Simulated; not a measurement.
Trial structure: B(O)H, start shape: bent 120.

```xyz
3

B     -0.0593     0.0000    -0.4278
O      1.1412     0.0000     0.2653
H     -1.0819     0.0000     0.1626
```
Charge 0, spin multiplicity 1.

**Question.** Describe the outcome of relaxing it with PBE0-D3(BJ)/def2-TZVP, restricted.

**Answer.** After 6 energy evaluations the energy has fallen by 50.0 kcal/mol and the intended bonds are there, in a shape that is linear. The end point (C∞v): minimum.

Final distances B1–O2 1.198 Å, B1–H3 1.173 Å; angles at B1 180°.

Bonds are judged by distance (1.2 times the sum of covalent radii, 1.32 for bridging hydrogen, 1.5 where pieces are held stiffly; atoms across a flat four-ring of two O, N, S or halogen bridges, and doubly bridged s-block atoms, are not joined).
